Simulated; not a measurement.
Values are calculated unless marked as measured or tabulated.
Ionisation ladder of plutonium, from Pu LXVII to Pu LXXXVIII. Each ion is in the ground configuration listed by NIST, and IE = E(next ion) - E(this ion). Level of theory: Dirac Kohn-Sham, BLYP, spin-unpolarised, spherical densities, finite nucleus; open shells fill j = l - 1/2 first; Fermi nuclear charge, rms radius 5.8948 fm (a radial shooting solver on a logarithmic mesh with Libxc functionals).

| species | configuration | IE, Delta-SCF (eV) | -e(HOMO) (eV) | HOMO | <r> HOMO (bohr) | IE, NIST (eV) | kind | error (eV) |
|---|---|---|---|---|---|---|---|---|
| Pu LXVII | [Ar] 3d10 | 7828.6 | 7741.2 | 3d5/2 | 0.132 | 7830 | theory | -1.4 |
| Pu LXVIII | [Ar] 3d9 | 8004.4 | 7916.3 | 3d5/2 | 0.131 | 7990 | theory | +14.4 |
| Pu LXIX | [Ar] 3d8 | 8181.6 | 8092.8 | 3d5/2 | 0.130 | 8170 | theory | +11.6 |
| Pu LXX | [Ar] 3d7 | 8360.3 | 8270.7 | 3d5/2 | 0.130 | 8360 | theory | +0.3 |
| Pu LXXI | [Ar] 3d6 | 8540.3 | 8450.1 | 3d5/2 | 0.129 | 8540 | theory | +0.3 |
| Pu LXXII | [Ar] 3d5 | 8721.7 | 8630.8 | 3d5/2 | 0.128 | 8710 | theory | +11.7 |
| Pu LXXIII | [Ar] 3d4 | 9140.6 | 9045.7 | 3d3/2 | 0.123 | 9130 | theory | +10.6 |
| Pu LXXIV | [Ar] 3d3 | 9331.5 | 9235.9 | 3d3/2 | 0.122 | 9310 | theory | +21.5 |
| Pu LXXV | [Ar] 3d2 | 9523.8 | 9427.4 | 3d3/2 | 0.121 | 9520 | theory | +3.8 |
| Pu LXXVI | [Ar] 3d1 | 9717.3 | 9620.3 | 3d3/2 | 0.121 | 9700 | theory | +17.3 |
| Pu LXXVII | [Ar] | 10247.9 | 10165.4 | 3p3/2 | 0.141 | 10230 | theory | +17.9 |
| Pu LXXVIII | [Ne] 3s2 3p5 | 10413.3 | 10330.5 | 3p3/2 | 0.141 | 10390 | theory | +23.3 |
| Pu LXXIX | [Ne] 3s2 3p4 | 10579.0 | 10496.1 | 3p3/2 | 0.140 | 10570 | theory | +9.0 |
| Pu LXXX | [Ne] 3s2 3p3 | 10744.9 | 10661.9 | 3p3/2 | 0.139 | 10730 | theory | +14.9 |
| Pu LXXXI | [Ne] 3s2 3p2 | 12113.2 | 12019.4 | 3p1/2 | 0.124 | 12060 | theory | +53.2 |
| Pu LXXXII | [Ne] 3s2 3p1 | 12300.4 | 12206.9 | 3p1/2 | 0.123 | 12260 | theory | +40.4 |
| Pu LXXXIII | [Ne] 3s2 | 12709.2 | 12624.3 | 3s1/2 | 0.132 | 12660 | theory | +49.2 |
| Pu LXXXIV | [Ne] 3s1 | 12876.1 | 12793.5 | 3s1/2 | 0.132 | 12840 | theory | +36.1 |
| Pu LXXXV | [Ne] | 26550 | 26330 | 2p3/2 | 0.0535 | 26480 | theory | +70.2 |
| Pu LXXXVI | [He] 2s2 2p5 | 26991 | 26770 | 2p3/2 | 0.0533 | 26920 | theory | +71.0 |
| Pu LXXXVII | [He] 2s2 2p4 | 27433 | 27212 | 2p3/2 | 0.0530 | 27400 | theory | +33.1 |
| Pu LXXXVIII | [He] 2s2 2p3 | 27876 | 27654 | 2p3/2 | 0.0528 | 27840 | theory | +36.0 |

Reference values: NIST Atomic Spectra Database (exp. = measured, semi-emp. = semi-empirical, theory = theoretical value adopted there). The ionisation energy per charge of the ion left behind rises most, in proportion, at Pu LXXXV ([Ne]), from 153.29 to 312.35 eV. Spin polarisation and multiplet splitting are left out, so open shells lie too high by an amount that depends on their filling.

Beside tabulated values, note that spin-unpolarised runs miss the spin-polarisation part of the exchange energy of open shells.

Run times: 23 timed runs behind this took 0.03 to 0.08 s of wall time each (median 0.06 s), on one thread (processor not recorded).
